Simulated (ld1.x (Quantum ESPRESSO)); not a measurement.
Logarithmic derivatives: Ir (Z = 77), TM

iridium (Ir), norm-conserving Troullier–Martins (Kleinman–Bylander form), made with ld1.x (Quantum ESPRESSO) 7.5 (PBEsol, scalar-relativistic). Core [Xe] 4f14, reference 5d6 6s0 6p0 (charge +3). Waves: 6s (bound, empty): rc 2.30 bohr; 6p (bound, empty): rc 2.40 bohr; 5d (bound): rc 1.55 bohr. Local part: the d channel. Core correction: a·sin(br)/r model core inside 0.85 bohr.

The phase is arctan(r·u′/u) with u = r·R(r), unwrapped; energies in Ry, scanned from -5 to 5 Ry. A pole is an energy at which the radial function vanishes at the test radius. The pseudo phase is shifted by a multiple of π to meet the all-electron one at the reference energy, and phase errors are pseudo minus all-electron; the curves can meet again beyond the range given. Levels narrower than the energy grid can be missing from the lists of poles.

For each channel, where are the poles, and over which energies does the pseudopotential scatter like the atom?

| channel | radius (bohr) | reference energy (Ry) | poles, all-electron | poles, pseudo | unbroken range about the reference energy with phases within 0.05 rad | phase error 1 Ry above the reference energy (rad) |
| --- | --- | --- | --- | --- | --- | --- |
| s | 2.59 | -2.31 | -0.41 | -0.48 | below 1.2 | -0.003 |
| p | 2.59 | -1.65 | 1.37 | -2.33, 1.44 | -2.1 to 3.8 | +0.019 |
| d | 2.59 | -2.71 | -2.37, 4.32 | -2.37, 4.21 | the whole range | -0.000 |

Note: ghost states, extra bound levels that the all-electron valence spectrum of the same l lacks: s at -85.1 eV, p at -31.9 eV. A true bound ghost makes a file unfit for plane-wave use.

Phases in the p channel:

| E (Ry) | all-electron | pseudo |
| --- | --- | --- |
| -5.00 | 1.346 | 4.465 |
| -4.48 | 1.317 | 4.436 |
| -3.96 | 1.278 | 4.395 |
| -3.44 | 1.223 | 4.333 |
| -2.92 | 1.132 | 4.224 |
| -2.40 | 0.955 | 3.675 |
| -1.88 | 0.507 | 0.517 |
| -1.36 | -0.482 | -0.471 |
| -0.84 | -1.101 | -1.081 |
| -0.32 | -1.333 | -1.317 |
| 0.20 | -1.445 | -1.433 |
| 0.72 | -1.513 | -1.503 |
| 1.24 | -1.561 | -1.554 |
| 1.76 | -1.599 | -1.596 |
| 2.28 | -1.634 | -1.635 |
| 2.80 | -1.669 | -1.677 |
| 3.32 | -1.707 | -1.729 |
| 3.84 | -1.756 | -1.809 |
| 4.36 | -1.825 | -1.968 |
| 4.88 | -1.944 | -2.473 |

Time and hardware: the calculation behind this took 4.1 s of wall time on one thread (processor not recorded).
